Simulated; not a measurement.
The gradient vanishes at this geometry of Ti(O)2.

```xyz
3

Ti     0.0003     0.0001     0.0003
O      1.3121     0.2533    -1.0890
O     -1.3124    -0.2534     1.0885
```
Charge 0, spin multiplicity 3.

Task: Is this stationary point a minimum or a saddle point for PBE/def2-TZVP, unrestricted? Give the evidence from the Hessian.

Result: Saddle of order 2, 118i, 118i cm⁻¹. Modes (cm⁻¹): 118i, 118i, 688, 774. The lowest imaginary mode moves mainly O3, O2, Ti1. Stepping along it and relaxing lowers the energy by 10.9 kcal/mol: the bonds are kept (that point against this one: sorted bond angles differing by up to 84°), and the point group is then C2v (minimum). At the final point <S²> = 2.01. The multiplicity was held at 3; other spin states were not compared, and one may lie lower.
